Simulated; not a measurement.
Rf I, configuration [Rn] 5f14 6d3 7s1 (not the ground configuration). Calculated with a radial shooting solver on a logarithmic mesh with Libxc functionals: non-relativistic Kohn-Sham, BLYP, spin-unpolarised, spherical densities, point nucleus; relativity is left out, which matters for an element this heavy.

X-ray form factor f0, the Fourier transform of the density (f0(0) = 104):

sin(theta)/lambda (1/angstrom)  f0 (electrons)
0.05                                   102.380
0.1                                     98.543
0.15                                    93.860
0.2                                     88.900
0.25                                    83.901
0.3                                     79.046
0.4                                     70.212
0.5                                     62.728
0.6                                     56.428
0.8                                     46.600
1                                       39.624
1.25                                    33.431
1.5                                     28.527
2                                       20.505

Timing: the calculation behind this took 0.15 s of wall time on one thread (processor not recorded).
